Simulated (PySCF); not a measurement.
PySCF job for C4H6F2, SMILES C[C@@H](F)/C=C\F, HF/def2-TZVP. The structure is a stationary point at r2SCAN-D4/def2-SVP. The structure was generated by enumeration; whether it is a known compound was not checked. One conformer was computed; it need not be the lowest.

```python
import numpy as np
from pyscf import gto, scf, dft, lo
from pyscf.data import radii
from pyscf.prop.polarizability import rks as pol

mol = gto.M(
    atom='''
    C    -1.73607999   -0.62970877   -0.18857827
    C    -0.71914810    0.38666085   -0.67652246
    F    -0.62427991    1.39423461    0.28085434
    C     0.63967584   -0.20678026   -0.92990718
    C     1.50459578   -0.53869449    0.03038624
    F     1.22948658   -0.38900121    1.32862961
    H    -1.38283484   -1.08238885    0.74989618
    H    -2.70342964   -0.13794389   -0.00537277
    H    -1.87901553   -1.42788240   -0.93259052
    H    -1.07913293    0.86363332   -1.60708337
    H     0.95928433   -0.37814821   -1.96188820
    H     2.50400758   -0.95323437   -0.14058677
    ''',
    basis='def2-TZVP',
    charge=0,
    spin=0,
    max_memory=1600,
    verbose=4,
)
mf = scf.RHF(mol).density_fit(auxbasis='def2-universal-jkfit')
mf.conv_tol = 1e-10
mf.max_cycle = 100
mf.kernel()
mf.analyze()

# [left out here: the lines that compute and print the populations, bond orders and multipoles]
```

Log of the run:

```
[...]
MO #175 energy= 4.39885176666342   occ= 0
MO #176 energy= 4.44078818306015   occ= 0
MO #177 energy= 4.48687763709525   occ= 0
MO #178 energy= 4.5236920851511    occ= 0
MO #179 energy= 4.58317164634306   occ= 0
MO #180 energy= 4.63834872055163   occ= 0
MO #181 energy= 4.71522638545131   occ= 0
MO #182 energy= 4.76643697426997   occ= 0
MO #183 energy= 4.84250957946245   occ= 0
MO #184 energy= 4.85527308303864   occ= 0
MO #185 energy= 4.93264308515927   occ= 0
MO #186 energy= 5.03245115845087   occ= 0
MO #187 energy= 5.05562647915971   occ= 0
MO #188 energy= 5.14956493177204   occ= 0
MO #189 energy= 5.21546020139005   occ= 0
MO #190 energy= 5.40325765045479   occ= 0
MO #191 energy= 5.73470398305742   occ= 0
MO #192 energy= 5.84966294454622   occ= 0
MO #193 energy= 7.3991634753575    occ= 0
MO #194 energy= 7.40354835804666   occ= 0
MO #195 energy= 7.43799972675748   occ= 0
MO #196 energy= 7.44532245388092   occ= 0
MO #197 energy= 7.503078954213     occ= 0
MO #198 energy= 7.53292054075468   occ= 0
MO #199 energy= 7.53671740843163   occ= 0
MO #200 energy= 7.54755667882341   occ= 0
MO #201 energy= 7.76008996544074   occ= 0
MO #202 energy= 7.78028986344412   occ= 0
MO #203 energy= 7.80082198002082   occ= 0
MO #204 energy= 7.83212822702257   occ= 0
MO #205 energy= 7.91042788040674   occ= 0
MO #206 energy= 7.99551022956889   occ= 0
MO #207 energy= 8.95187357490718   occ= 0
MO #208 energy= 9.01407312335042   occ= 0
MO #209 energy= 9.02893892921672   occ= 0
MO #210 energy= 9.05839519019958   occ= 0
MO #211 energy= 9.37650673021562   occ= 0
MO #212 energy= 9.42933765305423   occ= 0
MO #213 energy= 9.49173597273583   occ= 0
MO #214 energy= 9.4965246583422    occ= 0
MO #215 energy= 9.6121628392192    occ= 0
MO #216 energy= 9.655853012587     occ= 0
MO #217 energy= 23.2734864204179   occ= 0
MO #218 energy= 23.3681793235274   occ= 0
MO #219 energy= 23.5403781284738   occ= 0
MO #220 energy= 23.8831367214556   occ= 0
MO #221 energy= 59.0160594945022   occ= 0
MO #222 energy= 59.1348205304162   occ= 0
 ** Mulliken pop on meta-lowdin orthogonal AOs  **
 ** Mulliken pop  **
pop of  0 C 1s            1.99999
pop of  0 C 2s            1.02975
pop of  0 C 3s            0.00242
pop of  0 C 4s            0.00143
pop of  0 C 5s            0.00003
pop of  0 C 2px           1.06401
pop of  0 C 2py           1.06084
pop of  0 C 2pz           1.10133
pop of  0 C 3px           0.00270
pop of  0 C 3py           0.00340
pop of  0 C 3pz           0.00265
pop of  0 C 4px           0.00046
pop of  0 C 4py           0.00044
pop of  0 C 4pz           0.00049
pop of  0 C 3dxy          0.00271
pop of  0 C 3dyz          0.00272
pop of  0 C 3dz^2         0.00169
pop of  0 C 3dxz          0.00119
pop of  0 C 3dx2-y2       0.00075
pop of  0 C 4dxy          0.00020
pop of  0 C 4dyz          0.00028
pop of  0 C 4dz^2         0.00020
pop of  0 C 4dxz          0.00017
pop of  0 C 4dx2-y2       0.00039
pop of  0 C 4f-3          0.00060
pop of  0 C 4f-2          0.00058
pop of  0 C 4f-1          0.00080
pop of  0 C 4f+0          0.00014
pop of  0 C 4f+1          0.00017
pop of  0 C 4f+2          0.00020
pop of  0 C 4f+3          0.00009
pop of  1 C 1s            1.99999
pop of  1 C 2s            0.95723
pop of  1 C 3s            0.00433
pop of  1 C 4s            0.00050
pop of  1 C 5s            0.00008
pop of  1 C 2px           1.00546
pop of  1 C 2py           0.83606
pop of  1 C 2pz           0.87637
pop of  1 C 3px           0.00436
pop of  1 C 3py           0.00573
pop of  1 C 3pz           0.00564
pop of  1 C 4px           0.00031
pop of  1 C 4py           0.00033
pop of  1 C 4pz           0.00064
pop of  1 C 3dxy          0.00412
pop of  1 C 3dyz          0.00351
pop of  1 C 3dz^2         0.00450
pop of  1 C 3dxz          0.00196
pop of  1 C 3dx2-y2       0.00190
pop of  1 C 4dxy          0.00020
pop of  1 C 4dyz          0.00063
pop of  1 C 4dz^2         0.00009
pop of  1 C 4dxz          0.00047
pop of  1 C 4dx2-y2       0.00044
pop of  1 C 4f-3          0.00046
pop of  1 C 4f-2          0.00062
pop of  1 C 4f-1          0.00078
pop of  1 C 4f+0          0.00025
pop of  1 C 4f+1          0.00022
pop of  1 C 4f+2          0.00020
pop of  1 C 4f+3          0.00024
pop of  2 F 1s            1.99999
pop of  2 F 2s            1.85222
pop of  2 F 3s            0.00355
pop of  2 F 4s            0.00065
pop of  2 F 5s            0.00002
pop of  2 F 2px           1.97139
pop of  2 F 2py           1.75826
pop of  2 F 2pz           1.77427
pop of  2 F 3px           0.00371
pop of  2 F 3py           0.00202
pop of  2 F 3pz           0.00238
pop of  2 F 4px           0.00093
pop of  2 F 4py           0.00098
pop of  2 F 4pz           0.00106
pop of  2 F 3dxy          0.00055
pop of  2 F 3dyz          0.00320
pop of  2 F 3dz^2         0.00092
pop of  2 F 3dxz          0.00052
pop of  2 F 3dx2-y2       0.00116
pop of  2 F 4dxy          0.00006
pop of  2 F 4dyz          0.00028
pop of  2 F 4dz^2         0.00009
pop of  2 F 4dxz          0.00006
pop of  2 F 4dx2-y2       0.00012
pop of  2 F 4f-3          0.00002
pop of  2 F 4f-2          0.00004
pop of  2 F 4f-1          0.00009
pop of  2 F 4f+0          0.00003
pop of  2 F 4f+1          0.00001
pop of  2 F 4f+2          0.00009
pop of  2 F 4f+3          0.00002
pop of  3 C 1s            1.99999
pop of  3 C 2s            0.98788
pop of  3 C 3s            0.00391
pop of  3 C 4s            0.00055
pop of  3 C 5s            0.00015
pop of  3 C 2px           1.02501
pop of  3 C 2py           1.05276
pop of  3 C 2pz           1.08421
pop of  3 C 3px           0.00561
pop of  3 C 3py           0.00756
pop of  3 C 3pz           0.00478
pop of  3 C 4px           0.00032
pop of  3 C 4py           0.00026
pop of  3 C 4pz           0.00106
pop of  3 C 3dxy          0.00211
pop of  3 C 3dyz          0.00125
pop of  3 C 3dz^2         0.00219
pop of  3 C 3dxz          0.00282
pop of  3 C 3dx2-y2       0.00225
pop of  3 C 4dxy          0.00024
pop of  3 C 4dyz          0.00018
pop of  3 C 4dz^2         0.00057
pop of  3 C 4dxz          0.00039
pop of  3 C 4dx2-y2       0.00025
pop of  3 C 4f-3          0.00053
pop of  3 C 4f-2          0.00029
pop of  3 C 4f-1          0.00020
pop of  3 C 4f+0          0.00052
pop of  3 C 4f+1          0.00075
pop of  3 C 4f+2          0.00032
pop of  3 C 4f+3          0.00038
pop of  4 C 1s            1.99999
pop of  4 C 2s            0.95066
pop of  4 C 3s            0.00634
pop of  4 C 4s            0.00078
pop of  4 C 5s            0.00024
pop of  4 C 2px           1.07110
pop of  4 C 2py           0.98184
pop of  4 C 2pz           0.70580
pop of  4 C 3px           0.00572
pop of  4 C 3py           0.00317
pop of  4 C 3pz           0.01150
pop of  4 C 4px           0.00102
pop of  4 C 4py           0.00037
pop of  4 C 4pz           0.00028
pop of  4 C 3dxy          0.00187
pop of  4 C 3dyz          0.00598
pop of  4 C 3dz^2         0.00241
pop of  4 C 3dxz          0.00596
pop of  4 C 3dx2-y2       0.00179
pop of  4 C 4dxy          0.00016
pop of  4 C 4dyz          0.00012
pop of  4 C 4dz^2         0.00089
pop of  4 C 4dxz          0.00011
pop of  4 C 4dx2-y2       0.00018
pop of  4 C 4f-3          0.00055
pop of  4 C 4f-2          0.00017
pop of  4 C 4f-1          0.00054
pop of  4 C 4f+0          0.00074
pop of  4 C 4f+1          0.00090
pop of  4 C 4f+2          0.00020
pop of  4 C 4f+3          0.00020
pop of  5 F 1s            1.99999
pop of  5 F 2s            1.82368
pop of  5 F 3s            0.00348
pop of  5 F 4s            0.00080
pop of  5 F 5s            0.00001
pop of  5 F 2px           1.94702
pop of  5 F 2py           1.93562
pop of  5 F 2pz           1.58098
pop of  5 F 3px           0.00410
pop of  5 F 3py           0.00287
pop of  5 F 3pz           0.00129
pop of  5 F 4px           0.00098
pop of  5 F 4py           0.00106
pop of  5 F 4pz           0.00108
pop of  5 F 3dxy          0.00009
pop of  5 F 3dyz          0.00150
pop of  5 F 3dz^2         0.00484
pop of  5 F 3dxz          0.00165
pop of  5 F 3dx2-y2       0.00009
pop of  5 F 4dxy          0.00001
pop of  5 F 4dyz          0.00013
pop of  5 F 4dz^2         0.00046
pop of  5 F 4dxz          0.00017
pop of  5 F 4dx2-y2       0.00001
pop of  5 F 4f-3          0.00000
pop of  5 F 4f-2          0.00001
pop of  5 F 4f-1          0.00008
pop of  5 F 4f+0          0.00020
pop of  5 F 4f+1          0.00010
pop of  5 F 4f+2          0.00001
pop of  5 F 4f+3          0.00000
pop of  6 H 1s            0.88365
pop of  6 H 2s            0.00474
pop of  6 H 3s            0.00199
pop of  6 H 2px           0.00011
pop of  6 H 2py           0.00023
pop of  6 H 2pz           0.00101
pop of  7 H 1s            0.89035
pop of  7 H 2s            0.00480
pop of  7 H 3s            0.00187
pop of  7 H 2px           0.00103
pop of  7 H 2py           0.00023
pop of  7 H 2pz           0.00007
pop of  8 H 1s            0.89449
pop of  8 H 2s            0.00423
pop of  8 H 3s            0.00173
pop of  8 H 2px           0.00007
pop of  8 H 2py           0.00084
pop of  8 H 2pz           0.00050
pop of  9 H 1s            0.89735
pop of  9 H 2s            0.00591
pop of  9 H 3s            0.00224
pop of  9 H 2px           0.00029
pop of  9 H 2py           0.00060
pop of  9 H 2pz           0.00108
pop of  10 H 1s           0.86888
pop of  10 H 2s           0.00564
pop of  10 H 3s           0.00207
pop of  10 H 2px          0.00029
pop of  10 H 2py          0.00023
pop of  10 H 2pz          0.00115
pop of  11 H 1s           0.86736
pop of  11 H 2s           0.00784
pop of  11 H 3s           0.00269
pop of  11 H 2px          0.00143
pop of  11 H 2py          0.00035
pop of  11 H 2pz          0.00040
 [note: PySCF takes these on meta-Lowdin orbitals]
 ** Mulliken atomic charges  **
charge of    0C =     -0.28281
charge of    1C =      0.28239
charge of    2F =     -0.37867
charge of    3C =     -0.18929
charge of    4C =      0.23843
charge of    5F =     -0.31232
charge of    6H =      0.10827
charge of    7H =      0.10166
charge of    8H =      0.09814
charge of    9H =      0.09253
charge of   10H =      0.12173
charge of   11H =      0.11993
Dipole moment(X, Y, Z, Debye):  0.18033, -1.75170, -2.55995
Mulliken charges [-0.3387  0.3205 -0.3095 -0.2389  0.1265 -0.2607  0.1283  0.1179  0.1032
  0.0717  0.1423  0.1373] spin [0. 0. 0. 0. 0. 0. 0. 0. 0. 0. 0. 0.]
lowdin charges [-0.2551 -0.2989  0.0505 -0.1756 -0.2216  0.1264  0.1244  0.1186  0.1197
  0.1344  0.1487  0.1286] spin [0. 0. 0. 0. 0. 0. 0. 0. 0. 0. 0. 0.]
meta_lowdin charges [-0.2828  0.2824 -0.3787 -0.1893  0.2384 -0.3123  0.1083  0.1017  0.0981
  0.0925  0.1217  0.1199] spin [0. 0. 0. 0. 0. 0. 0. 0. 0. 0. 0. 0.]
IAO charges [-0.3683  0.2559 -0.3836 -0.225   0.2236 -0.3211  0.1372  0.1308  0.1258
  0.1224  0.152   0.1502] spin [0. 0. 0. 0. 0. 0. 0. 0. 0. 0. 0. 0.]
bond order C1-C2: Mayer 0.990, Wiberg (Lowdin) 1.245
bond order C2-F3: Mayer 0.911, Wiberg (Lowdin) 1.536
bond order C1-C4: Mayer 0.012, Wiberg (Lowdin) 0.142
bond order C2-C4: Mayer 0.938, Wiberg (Lowdin) 1.169
bond order C2-C5: Mayer 0.000, Wiberg (Lowdin) 0.212
bond order C4-C5: Mayer 1.988, Wiberg (Lowdin) 2.087
bond order C4-F6: Mayer -0.011, Wiberg (Lowdin) 0.147
bond order C5-F6: Mayer 0.961, Wiberg (Lowdin) 1.708
bond order C1-H7: Mayer 0.980, Wiberg (Lowdin) 0.901
bond order C1-H8: Mayer 0.985, Wiberg (Lowdin) 0.905
bond order C1-H9: Mayer 0.974, Wiberg (Lowdin) 0.902
bond order C2-H10: Mayer 0.997, Wiberg (Lowdin) 0.838
bond order C4-H11: Mayer 0.953, Wiberg (Lowdin) 0.829
bond order C5-H11: Mayer 0.006, Wiberg (Lowdin) 0.125
bond order C4-H12: Mayer -0.032, Wiberg (Lowdin) 0.108
bond order C5-H12: Mayer 0.997, Wiberg (Lowdin) 0.880
dipole / D [ 0.1803 -1.7517 -2.56  ] traceless quadrupole (Buckingham) / D A [[ 5.3883 -1.2247 -0.6214]
 [-1.2247 -5.158  -1.0984]
 [-0.6214 -1.0984 -0.2303]]
ESP charges [-0.6552  0.6449 -0.3186 -0.5109  0.0778 -0.1408  0.2059  0.162   0.168
  0.0089  0.1968  0.1612]
Isotropic polarizability 47.3888131617
Polarizability anisotropy 12.0441859786
 [note: both in bohr^3; this anisotropy is taken from the diagonal elements only (xx 54.05, yy 40.18, zz 47.93) and depends on the axes; the rotation-invariant one also includes xy -3.71, xz 5.43, yz -1.66 and is larger]
```

Self-consistency was reached.
